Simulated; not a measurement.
Ag(NCMe)Cl (C2H3AgClN). The state is a singlet with charge 0. Geometry PBE0-D4/def2-SVP, basis def2-TZVP.

```xyz
8

Ag    0.437   -2.772    0.559
N     0.116   -0.754    0.151
C    -0.059    0.362   -0.074
C    -0.279    1.764   -0.356
H    -0.280    1.931   -1.443
H     0.521    2.367    0.099
H    -1.247    2.082    0.058
Cl    0.791   -4.980    1.006
```

```
run  HOMO (eV)  LUMO (eV)
  A      -5.41      -1.85
  B      -6.27      -1.32
  C      -5.75      -1.63
  D      -5.49      -1.94
  E      -5.70      -1.71
  F      -5.70      -2.18
```

In the def2 sets Ag takes a core potential; there is no spin–orbit coupling. HSE06 is defined as in plane-wave codes, on full-range PBE exchange.

**Question.** The runs used B97M-V, HSE06, LDA (SPW92), PBE, r2SCAN, revPBE. Estimate which is which.

**Answer.** A revPBE (0 % exact exchange); B HSE06 (range-separated); C B97M-V (0 % exact exchange); D PBE (0 % exact exchange); E r2SCAN (0 % exact exchange); F LDA (SPW92) (0 % exact exchange). Exact exchange lowers occupied and raises empty levels; among semilocal functionals meta-GGAs tend to open the gap a little, and such runs are hard to tell apart. The gap grows from 3.52 eV (LDA (SPW92)) to 4.94 eV (HSE06).

Run times: 6 timed runs behind this (inputs of 8 atoms) took 0.95 to 7 s of wall time each (median 2 s), on 4 threads of Arm Neoverse V1. Of these: B97M-V/def2-TZVP single point, 7 s. Launch command: `dft run in.yaml --threads 4 --pin off --events-out ev --progress --plain --max-ram 3916MiB`. The hosts were shared, and the program was a development build.
